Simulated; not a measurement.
Neutral hydrogen, 1 electrons, occupied as 1s1.

Calculated with a radial shooting solver on a logarithmic mesh with Libxc functionals: non-relativistic Kohn-Sham, LDA (Slater exchange, Perdew-Wang correlation), spin-polarised, spherical densities, point nucleus; open shells are filled with parallel spins first.

Energy parts (eV):
| part | energy |
|---|---|
| total | -13.026 |
| kinetic | 12.699 |
| electron-nucleus | -26.277 |
| Hartree | 8.120 |
| exchange-correlation | -7.568 |

Orbitals (lengths in bohr, moments of r in powers of bohr):
| orbital | occ. | eigenvalue (eV) | <r^4> |
|---|---|---|---|
| 1s up | 1 | -7.3203 | 30.32 |

The highest occupied level is 1s up at -7.320 eV. The density falls to 0.001 e/bohr^3 at r = 2.95 bohr. Virial ratio -V/T = 2.02579.

Timing: the run behind this took 0.05 s on one thread (processor not recorded).
